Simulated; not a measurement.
Values are calculated unless marked as measured or tabulated.
Mt0.25+, 108.75 electrons, occupied as [Hg] 5f14 6p5.75 6d7 7s2 (fractional occupations, a model configuration).

Level of theory: non-relativistic Kohn-Sham, PBE, spin-unpolarised, spherical densities, point nucleus; relativity is left out, which matters for an element this heavy (a radial shooting solver on a logarithmic mesh with Libxc functionals).

Energy parts (hartree):
total: -38389.0319
kinetic: 38382.5626
electron-nucleus: -91018.8311
Hartree: 14822.0235
exchange-correlation: -574.7868

Orbitals (lengths in bohr, moments of r in powers of bohr; <r^-3> diverges for s and p1/2; r(max) is where P^2 peaks):
| orbital | occ. | eigenvalue (hartree) | <r^-3> | r(max) |
|---|---|---|---|---|
| 1s | 2 | -5250.066 | - | 0.009206 |
| 2s | 2 | -942.6690 | - | 0.04958 |
| 2p | 6 | -917.1761 | 47760 | 0.03829 |
| 3s | 2 | -251.5220 | - | 0.1326 |
| 3p | 6 | -238.5712 | 11210 | 0.1238 |
| 3d | 10 | -214.3592 | 2078 | 0.09582 |
| 4s | 2 | -69.71950 | - | 0.2830 |
| 4p | 6 | -63.38278 | 3142 | 0.2785 |
| 4d | 10 | -51.47473 | 547.0 | 0.2644 |
| 4f | 14 | -34.71011 | 153.7 | 0.2174 |
| 5s | 2 | -16.54484 | - | 0.5571 |
| 5p | 6 | -13.81445 | 863.3 | 0.5665 |
| 5d | 10 | -8.87293 | 133.2 | 0.5870 |
| 5f | 14 | -2.64330 | 26.99 | 0.6343 |
| 6s | 2 | -2.58633 | - | 1.143 |
| 6p | 5.75 | -1.72693 | 154.4 | 1.222 |
| 6d | 7 | -0.43257 | 13.94 | 1.490 |
| 7s | 2 | -0.23319 | - | 2.918 |

The highest occupied level is 7s at -6.345 eV. Summed over all electrons, <r^2> = 89.00 bohr^2, which gives a Langevin (diamagnetic) susceptibility term of -70.5 x 10^-6 cm^3/mol. The electron density at the nucleus is 9.4e+05 e/bohr^3.

Run on one thread of a shared host, so times are rough (Intel(R) Xeon(R) Platinum 8488C): 0.14 s of CPU time, 0.16 s wall, 13 iterations on 2728 mesh points.
